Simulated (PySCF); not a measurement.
HZn (SMILES [ZnH]), doublet, at a GFN2-xTB geometry (such geometries of metal compounds can be far from the true shape) (the spin is typed, not shown lowest).

Here is a job for PySCF.
```python
from pyscf import gto, scf, dft

mol = gto.M(
    atom='''
Zn   -0.000000   -0.000000   -0.054972
H     0.000000    0.000000    1.649168
''',
    basis='3-21g',
    charge=0,
    spin=1,
    verbose=4,
    symmetry=True,
)

mf = dft.UKS(mol)
mf.xc = 'r2scan'
mf.kernel()
mf.analyze()
```

Problem. What does this run give for the dipole moment, <S^2>, HOMO energy?

Solution. 
dipole moment: 0.75 D
<S^2>: 0.758
HOMO energy: -4.52 eV

These values belong to the state on which the SCF converged, which isn't shown to be the lowest.
